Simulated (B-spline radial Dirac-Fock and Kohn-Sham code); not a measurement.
These are calculated numbers from a radial atomic solver; the model is Dirac-Fock densities.

Question: This computed X-ray form factor belongs to an atom or ion in its tabulated ground configuration. Which?

```
sin θ/λ (Å⁻¹)      f₀
         0.04  52.906
         0.05  52.853
         0.06  52.789
         0.08  52.626
         0.33  47.179
         0.66  35.063
         1.67  15.688
         2.12  12.839
         2.67   9.776
```

Answer: Hf¹⁹⁺, with 53 electrons in [Kr] 4d10 4f7. f₀ tends to the number of electrons as s goes to zero, which the first rows give only roughly, and the rate of fall reflects the nuclear charge, 72.

Question: This computed X-ray form factor belongs to an atom or ion in its tabulated ground configuration. Which?

| sin θ/λ (Å⁻¹) | f₀ |
| --- | --- |
| 0.05 | 92.233 |
| 0.1 | 90.041 |
| 0.8 | 44.924 |
| 0.9 | 41.440 |
| 1 | 38.378 |
| 1.6 | 25.314 |
| 1.8 | 22.216 |
| 3.5 | 11.483 |
| 6 | 5.673 |

Answer: Cf⁵⁺, with 93 electrons in [Rn] 5f7. f₀ tends to the number of electrons as s goes to zero, which the first rows give only roughly, and the rate of fall reflects the nuclear charge, 98.

Question: This computed X-ray form factor belongs to an atom or ion in its tabulated ground configuration. Which?

```
sin θ/λ (Å⁻¹)      f₀
         0.05  48.941
         0.45  44.574
          0.7  39.310
          0.8  36.967
          0.9  34.597
          1.1  30.022
          1.6  21.196
          1.8  18.889
            5   5.997
```

Answer: Ac⁴⁰⁺, with 49 electrons in [Kr] 4d10 4f3. f₀ tends to the number of electrons as s goes to zero, which the first rows give only roughly, and the rate of fall reflects the nuclear charge, 89.

Question: This computed X-ray form factor belongs to an atom or ion in its tabulated ground configuration. Which?

```tsv
sin θ/λ (Å⁻¹)	f₀
0.09	28.951
0.14	28.882
0.17	28.827
0.4	28.064
0.77	25.774
0.95	24.326
1.82	16.574
4.31	5.715
6.63	3.737
```

Answer: Pt⁴⁹⁺, with 29 electrons in [Ar] 3d10 4s1. f₀ tends to the number of electrons as s goes to zero, which the first rows give only roughly, and the rate of fall reflects the nuclear charge, 78.
